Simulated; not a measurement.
The numbers below are computed, except where a source is named.
Species: the rutherfordium ion Rf2+. Configuration: [Rn] 5f14 6d0.5 7s1.5 (fractional occupations, a model configuration). Level of theory: scalar-relativistic Kohn-Sham, BLYP, spin-unpolarised, spherical densities, finite nucleus; Fermi nuclear charge, rms radius 5.95 fm (estimated from 0.836 A^(1/3) + 0.57 fm) (a radial shooting solver on a logarithmic mesh with Libxc functionals).

Normalised radial functions P(r) = r R(r), r in bohr:

r,5d,5f,7s
0.001229,0.0001,0.0000,0.0428
0.001442,0.0001,0.0000,0.0461
0.001679,0.0002,0.0000,0.0491
0.00197,0.0003,0.0000,0.0522
0.002293,0.0005,0.0000,0.0548
0.002691,0.0007,0.0000,0.0571
0.003133,0.0011,0.0000,0.0586
0.003677,0.0016,0.0000,0.0593
0.00428,0.0024,0.0000,0.0587
0.005023,0.0036,0.0000,0.0565
0.005847,0.0052,0.0000,0.0525
0.006862,0.0079,0.0001,0.0459
0.007988,0.0115,0.0001,0.0372
0.009374,0.0171,0.0003,0.0251
0.01091,0.0248,0.0004,0.0108
0.01281,0.0363,0.0008,-0.0068
0.01491,0.0518,0.0013,-0.0254
0.0175,0.0744,0.0023,-0.0456
0.02037,0.1036,0.0038,-0.0635
0.0239,0.1444,0.0065,-0.0782
0.02783,0.1943,0.0107,-0.0854
0.03265,0.2592,0.0178,-0.0824
0.03801,0.3317,0.0284,-0.0671
0.04461,0.4153,0.0455,-0.0370
0.05193,0.4934,0.0698,0.0029
0.06095,0.5601,0.1066,0.0507
0.07095,0.5901,0.1549,0.0919
0.08326,0.5633,0.2218,0.1174
0.09693,0.4619,0.3005,0.1130
0.1137,0.2639,0.3950,0.0715
0.1324,-0.0023,0.4866,0.0019
0.1554,-0.3261,0.5680,-0.0834
0.1809,-0.6107,0.6100,-0.1463
0.2123,-0.7981,0.5915,-0.1607
0.2471,-0.7938,0.4943,-0.1083
0.29,-0.5561,0.2989,0.0056
0.3376,-0.1321,0.0339,0.1302
0.3962,0.4267,-0.2967,0.2185
0.4613,0.9326,-0.6136,0.2146
0.5413,1.3019,-0.8940,0.1048
0.6302,1.4225,-1.0665,-0.0665
0.7395,1.3134,-1.1288,-0.2459
0.8609,1.0589,-1.0829,-0.3455
1.01,0.7369,-0.9538,-0.3294
1.176,0.4599,-0.7888,-0.1959
1.38,0.2439,-0.6041,0.0336
1.607,0.1161,-0.4408,0.2814
1.886,0.0451,-0.2963,0.5114
2.195,0.0155,-0.1901,0.6553
2.576,0.0041,-0.1102,0.7033
2.999,0.0009,-0.0602,0.6533
3.519,0.0001,-0.0286,0.5273
4.097,0.0000,-0.0125,0.3775
4.808,0.0000,-0.0045,0.2289
5.597,0.0000,-0.0014,0.1213
6.568,0.0000,-0.0003,0.0515
7.646,0.0000,-0.0001,0.0186
8.973,0.0000,0.0000,0.0050

5d: eigenvalue -187.12 eV, 2 radial nodes at r = 0.132, 0.351 bohr, <r> = 0.688 bohr, 90 % of the charge inside 0.997 bohr. 5f: eigenvalue -35.121 eV, 1 radial node at r = 0.344 bohr, <r> = 0.938 bohr, 90 % of the charge inside 1.47 bohr. 7s: eigenvalue -19.933 eV, 6 radial nodes at r = 0.0121, 0.0514, 0.133, 0.288, 0.596, 1.35 bohr, <r> = 2.85 bohr, 90 % of the charge inside 4.08 bohr.

Timing: the run behind this needed 0.19 s (wall time) on one thread (processor not recorded).
